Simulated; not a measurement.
Kinetic energies: the exact non-interacting value of the Kohn-Sham orbitals and orbital-free approximations, as 100 (|E| - |E exact|)/|E exact|, negative where the magnitude is too small. Species: Cr [Ar] 3d5 4s1; Rb [Kr] 5s1; Zn2+ [Ar] 3d10; C3+ [He] 2s1. All-electron calculation, non-relativistic Kohn-Sham, exchange-only LDA, spin-polarised, spherical densities, point nucleus. Program: a radial shooting solver on a logarithmic mesh with Libxc functionals. Every spin shell is full or empty, so the densities are truly spherical. Functionals are evaluated on that one density, not self-consistently.

functional            Cr       Rb     Zn2+      C3+
exact (hartree)  1040.27  2932.98  1772.95  34.2011
Thomas-Fermi       -6.72    -5.82    -6.37    -9.96
von Weizsacker    -46.65   -54.12   -50.68    -5.52
TF + vW           +46.63   +40.06   +42.95   +84.52
TF + vW/9          -0.79    -0.72    -0.89    +0.54
TF + vW/5          +3.95    +3.36    +3.50    +8.94
LC94               -0.04    +0.04    -0.13    +0.35
APBEK              +0.06    +0.11    -0.04    +0.30
revAPBEK           +0.34    +0.32    +0.20    +1.13
Perdew 92          -0.78    -0.71    -0.88    +0.56
Thakkar            -0.40    -0.49    -0.57    +0.56
Pearson            -1.38    -1.05    -1.32    -3.96
LKT               +25.77   +21.51   +23.31   +55.83
PG1               +20.56   +16.98   +18.46   +48.50
DePristo-Kress     -0.11    -0.08    -0.22    -0.11

Run times: 4 timed runs behind this took 0.06 to 0.18 s of wall time each, on one thread (processor not recorded).
